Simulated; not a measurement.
Coupled-cluster run, CH2BF2N, SMILES `C=NB(F)F`.

```yaml
crystal:
  periodic: [false, false, false]
  atoms:
    - {symbol: C, position_ang: [-0.782033, 0.246341, 0.962150]}
    - {symbol: N, position_ang: [0.281122, 0.202199, 0.313259]}
    - {symbol: B, position_ang: [0.822916, -0.228131, -0.905428]}
    - {symbol: F, position_ang: [1.379791, -1.425148, -1.019313]}
    - {symbol: F, position_ang: [0.899614, 0.590565, -1.944552]}
    - {symbol: H, position_ang: [-1.734237, -0.151968, 0.589592]}
    - {symbol: H, position_ang: [-0.805872, 0.698141, 1.958693]}
basis:
  gaussian: {orbitals: def2-SVP}
correlation: {method: ccsd_t}
```

```sh
$ dft run in.yaml --threads 2 --pin off --events-out ev --progress --plain --max-ram 4352MiB
```

Log, shortened:

```
Functional definition: HF
785 factors; integrals over basis functions are off by at most 1.4e-3 eV
mean field evaluation 1: about -8621.1744 eV, gradient 3.7e1 eV
mean field evaluation 2: about -8621.2784 eV, gradient 3.7e1 eV
mean field evaluation 4: about -8624.0166 eV, gradient 2.8e0 eV
mean field evaluation 8: about -8624.0537 eV, gradient 6.1e-4 eV
mean field -8624.05373231 eV, -316.9281290690 hartree, gradient 5.6e-6 eV, S^2 0.000000; 0 other end points of the search recorded, 0 dependent functions left out
5 core orbitals not correlated: weight in the atoms' cores, before any rotation towards them, 1.000 or more for the frozen orbitals, at most 0.000 for the correlated occupied ones
reference -8624.05373231 eV, -316.9281290690 hartree; 14, 14 occupied and 61, 61 virtual orbitals, 785 factors
second order -19.91542246 eV of doubles, -0.00000000 eV of singles
cycle   1  -19.97722153 eV  change   -6.2e-2 eV  update   1.0e-1
cycle   2  -20.44227254 eV  change   -4.7e-1 eV  update   3.0e-2
cycle   3  -20.57025398 eV  change   -1.3e-1 eV  update   1.7e-2
cycle   4  -20.56459551 eV  change    5.7e-3 eV  update   4.2e-3
cycle   5  -20.56143574 eV  change    3.2e-3 eV  update   1.8e-3
cycle   6  -20.56215427 eV  change   -7.2e-4 eV  update   5.5e-4
cycle   7  -20.56217134 eV  change   -1.7e-5 eV  update   2.2e-4
cycle   8  -20.56204901 eV  change    1.2e-4 eV  update   7.5e-5
cycle   9  -20.56205713 eV  change   -8.1e-6 eV  update   3.2e-5
perturbative correction -0.51853747 eV, -0.0190559005 hartree
Total energy: -8645.13432691 eV, -317.7028266314 hartree
```

Run time 3.1 s (2 threads of an Arm Neoverse V2 on a shared host); peak host memory 0.35 GiB.

Correlation energy per correlated electron: -0.753 eV. T1 diagnostic: 0.0140.
